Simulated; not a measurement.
The lawrencium ion Lr10+, configuration [Rn] 5f7. Calculated with a radial shooting solver on a logarithmic mesh with Libxc functionals: Dirac Kohn-Sham, relativistic LDA (MacDonald-Vosko exchange, VWN5 correlation), spin-unpolarised, spherical densities, finite nucleus; open shells fill j = l - 1/2 first; Fermi nuclear charge, rms radius 5.95 fm (estimated from 0.836 A^(1/3) + 0.57 fm).

Radial electron density D(r) = 4 pi r^2 rho(r):

```
   r/bohr * D(r) (the largest magnitude, 203, reaches the edge; | marks zero)
 0.001013 |           *
 0.001362 |               *
 0.001816 |                     *
 0.002422 |                           *
 0.003256 |                                  *
 0.004343 |                                        *
 0.005839 |                                             *
 0.007788 |                                             *
  0.01047 |                                          *
  0.01397 |                                       *
  0.01878 |                                        *
  0.02504 |                                                *
   0.0334 |                                                      *
  0.04491 |                                                   *
   0.0599 |                                             *
  0.08053 |                                                 *
   0.1074 |                                                      *
   0.1444 |                                         *
   0.1926 |                                    *
    0.259 |                                        *
   0.3454 |                         *
   0.4606 |               *
   0.6193 |             *
    0.826 |        *
    1.111 |    *
    1.481 | *
    1.991 *
    2.656 *
    3.571 *
```

D(r) has 4 maxima, at r = 0.00702, 0.0356, 0.101, 0.243 bohr, and minima at 0.0154, 0.0623, 0.175 bohr, inside which lie 2.15, 10.70, 30.19 electrons.

Run time: the calculation behind this needed 0.18 s on one thread (processor not recorded).
